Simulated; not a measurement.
Results of a calculation; reference values are marked as such.
Fr86+, 1 electrons, occupied as 1s1.

Level of theory: non-relativistic Kohn-Sham, LDA (Slater exchange, Perdew-Wang correlation), spin-unpolarised, spherical densities, point nucleus; relativity is left out, which matters for an element this heavy; without spin polarisation the odd electron is poorly described (a radial shooting solver on a logarithmic mesh with Libxc functionals).

Energy parts (eV):
part                      energy
total                 -102749.80
kinetic                102746.31
electron-nucleus      -205727.64
Hartree                   738.81
exchange-correlation     -507.29

Orbitals (lengths in bohr, moments of r in powers of bohr; r(max) is where P^2 peaks; r(90%) holds 90 % of the orbital's charge):
orbital	occ.	eigenvalue (eV)	r(max)	r(90%)
1s	1	-102178.9	0.01150	0.0306

The highest occupied level is 1s at -102179 eV. The electron density at the nucleus is 2.091e+05 e/bohr^3.

Time and hardware: the run behind this needed 0.02 s of wall time on one thread (processor not recorded).
